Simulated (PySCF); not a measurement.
A series of related molecules.

All values: PBE0/pcSseg-1 (PySCF) at GFN2-xTB geometries, gas phase, one conformer each.

Task: Rank by HOMO–LUMO gap, highest first.
A. `CCCc1cnoc1[SiH3]`
B. `c1(c(cno1)COC)[SiH3]`
C. `C=NCc1cnoc1[SiH3]`
D. `CN(C)CC1=C([SiH3])ON=C1`

Result: B (6.75 eV), A (6.61 eV), C (6.40 eV), D (6.26 eV).

Task: Rank by LUMO energy, lowest first.
A. `CCOCc1cnoc1[SiH3]`
B. `N#CCCc1cnoc1[SiH3]`
C. `C=CCCc1cnoc1[SiH3]`

Result: B (-0.88 eV), C (-0.71 eV), A (-0.58 eV).

All values together:

```csv
SMILES,change,formula,μ (D),HOMO (eV),LUMO (eV),lowest IAO charge (e),highest IAO charge (e),lowest Hirshfeld charge (e),highest Hirshfeld charge (e)
Cc1cnoc1[SiH3],parent,C4H7NOSi,3.31,-7.42,-0.71,-0.427 (C),+0.616 (Si),-0.115 (N),+0.325 (Si)
C=CCCc1cnoc1[SiH3],H on C replaced by allyl,C7H11NOSi,3.32,-7.36,-0.71,-0.312 (C),+0.611 (Si),-0.117 (N),+0.319 (Si)
[SiH3]OCc1cnoc1[SiH3],H on C replaced by OSiH3,C4H9NO2Si2,4.24,-7.41,-0.62,-0.633 (O),+0.871 (Si),-0.190 (O),+0.393 (Si)
N#CCCc1cnoc1[SiH3],H on C replaced by CH2CN,C6H8N2OSi,4.81,-7.68,-0.88,-0.294 (C),+0.615 (Si),-0.208 (N),+0.316 (Si)
C=NCc1cnoc1[SiH3],H on C replaced by N=CH2,C5H8N2OSi,5.00,-7.34,-0.93,-0.236 (N),+0.619 (Si),-0.117 (N),+0.290 (Si)
COCc1cnoc1[SiH3],H on C replaced by OCH3,C5H9NO2Si,4.95,-7.34,-0.59,-0.375 (O),+0.625 (Si),-0.116 (N),+0.297 (Si)
CCOCc1cnoc1[SiH3],H on C replaced by OC2H5,C6H11NO2Si,4.98,-7.33,-0.58,-0.421 (C),+0.624 (Si),-0.118 (C),+0.298 (Si)
CCCc1cnoc1[SiH3],H on C replaced by C2H5,C6H11NOSi,3.35,-7.37,-0.76,-0.420 (C),+0.608 (Si),-0.120 (C),+0.325 (Si)
CN(C)Cc1cnoc1[SiH3],H on C replaced by NMe2,C6H12N2OSi,4.69,-6.90,-0.63,-0.307 (C),+0.618 (Si),-0.119 (N),+0.296 (Si)
```

Conformers: `[CH2:1]=[CH:2][CH2:3][CH2:4][c:5]1[cH:6][n:7][o:8][c:9]1[SiH3:10]` with C1–C2–C3–C4 116°, C2–C3–C4–C5 -63°, C3–C4–C5–C6 -83°; `[SiH3:1][O:2][CH2:3][c:4]1[cH:5][n:6][o:7][c:8]1[SiH3:9]` with Si1–O2–C3–C4 -174°, O2–C3–C4–C5 176°; `[N:1]#[C:2][CH2:3][CH2:4][c:5]1[cH:6][n:7][o:8][c:9]1[SiH3:10]` with C2–C3–C4–C5 62°, C3–C4–C5–C6 86°; `[CH2:1]=[N:2][CH2:3][c:4]1[cH:5][n:6][o:7][c:8]1[SiH3:9]` with C1–N2–C3–C4 130°, N2–C3–C4–C5 -162°; `[CH3:1][O:2][CH2:3][c:4]1[cH:5][n:6][o:7][c:8]1[SiH3:9]` with C1–O2–C3–C4 169°, O2–C3–C4–C5 164°; `[CH3:1][CH2:2][O:3][CH2:4][c:5]1[cH:6][n:7][o:8][c:9]1[SiH3:10]` with C1–C2–O3–C4 179°, C2–O3–C4–C5 172°, O3–C4–C5–C6 163°; `[CH3:1][CH2:2][CH2:3][c:4]1[cH:5][n:6][o:7][c:8]1[SiH3:9]` with C1–C2–C3–C4 -63°, C2–C3–C4–C5 106°; `[CH3:1][N:2]([CH3:3])[CH2:4][c:5]1[cH:6][n:7][o:8][c:9]1[SiH3:10]` with C1–N2–C4–C5 -77°, N2–C4–C5–C6 148°.

Task: Give the shifts from the parent, `Cc1cnoc1[SiH3]`.

Result: 
```csv
SMILES,change in μ (D),change in HOMO (eV),change in LUMO (eV)
C=CCCc1cnoc1[SiH3],+0.01,+0.06,0.00
[SiH3]OCc1cnoc1[SiH3],+0.93,+0.01,+0.09
N#CCCc1cnoc1[SiH3],+1.50,-0.26,-0.17
C=NCc1cnoc1[SiH3],+1.69,+0.08,-0.22
COCc1cnoc1[SiH3],+1.64,+0.08,+0.12
CCOCc1cnoc1[SiH3],+1.67,+0.09,+0.13
CCCc1cnoc1[SiH3],+0.04,+0.05,-0.05
CN(C)Cc1cnoc1[SiH3],+1.38,+0.52,+0.08
```

Time and hardware: 9 timed runs behind this (PBE0/pcSseg-1 NMR shielding; inputs of 14 to 22 atoms) took 43 s to 1.8 min of wall time each (median 74 s), on one thread of Arm Neoverse N1 or Arm Neoverse V1. The hosts were shared with other jobs, which can slow a run.
